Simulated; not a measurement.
Reactions of CH7NOSn (`[CH3][SnH]([NH2])[OH]`).

Gas-phase electronic energies from the program, PBE0-D4/def2-TZVP geometries. CBS: MP2 limit from def2 TZ/QZ plus the TZ coupled-cluster correction, frozen cores. This one scheme is used for every species. Functionals use def2-TZVPP. Open shells (•) are unrestricted, without spin–orbit coupling. Elements past krypton have def2 core potentials. For Cd, Sn outer-core shells are correlated without core-valence functions, which leaves a few kJ/mol of doubt a bond. One conformer a species, not always the lowest.

| reaction | CCSD(T)/CBS(def2) (kJ/mol) |
| --- | --- |
| `[CH3][SnH]([NH2])[OH]` + CH₃OH → `C[O][SnH]([CH3])[OH]` + NH₃ | -26 |
| `[CH3][SnH]([NH2])[OH]` → `[CH2]` (triplet) + `[NH2][SnH2][OH]` | 481 |
| `[CH3][SnH]([NH2])[OH]` + `[NH2][Cd][OH]` → `C[O][Cd][NH2]` + `[NH2][SnH2][OH]` | ? |
| `[CH3][SnH]([NH2])[OH]` → `[OH]`• + `[CH3][SnH][NH2]`• | 417 |
| `[CH3][SnH]([NH2])[OH]` + `C=N` → `C=[N][SnH]([CH3])[OH]` + NH₃ | ? |
| `[CH3][SnH]([NH2])[OH]` + H–F → `[CH3][SnH]([OH])[F]` + NH₃ | ? |
| `[CH3][SnH]([NH2])[OH]` + CH₃OH → `C[O][SnH]([CH3])[NH2]` + H₂O | -1 |
| `[CH3][SnH]([NH2])[OH]` + H₂S → `[CH3][SnH]([OH])[SH]` + NH₃ | -69 |
| `[CH3][SnH]([NH2])[OH]` + H₂O → `[CH3][SnH]([OH])[OH]` + NH₃ | -28 |
| `[CH3][SnH]([NH2])[OH]` → `C[NH][SnH2][OH]` | 82 |

Problem. Fill in the missing values. (Estimate.)

Solution. The calculation gave: `[CH3][SnH]([NH2])[OH]` + `[NH2][Cd][OH]` → `C[O][Cd][NH2]` + `[NH2][SnH2][OH]`: +113.4 kJ/mol; `[CH3][SnH]([NH2])[OH]` + `C=N` → `C=[N][SnH]([CH3])[OH]` + NH₃: +0.1 kJ/mol; `[CH3][SnH]([NH2])[OH]` + H–F → `[CH3][SnH]([OH])[F]` + NH₃: -65.0 kJ/mol.

Largest T1 diagnostic: 0.016, for `[CH3][SnH][NH2]`•.

Wall-clock times of runs on species here (2 to 14 atoms): PBE0-D4/def2-TZVPP single point (20 runs), 0.15 to 47 s each on 2 to 4 threads, plus one NVIDIA H100 GPU for 2 of the runs; PBE0-D4/def2-TZVP vibrational analysis (15 runs), 0.8 s to 3.1 min each on 2 to 4 threads. They ran on various AMD EPYC, Arm Neoverse and Intel Xeon processors (where recorded). Some hosts and some GPUs were shared, and the program was a development build.
